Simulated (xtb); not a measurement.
CN, charge +1, singlet, at a GFN2-xTB geometry (a state made from the parent by changing its charge).

xtb was given this input:
```
$ xtb mol.xyz --gfn 2 --chrg 1 --etemp 1000 --json

# file mol.xyz
2

C     -0.00000000    -0.00000000    -0.59337256
N      0.00000000     0.00000000     0.50860505
```

Task: What HOMO-LUMO gap does GFN2-xTB (xtb 6.7.1) give?

Result: 3.28 eV

Task: Estimate the partial charges in atom order that GFN2-xTB returns for this input.

Result: C1 0.46, N2 0.54
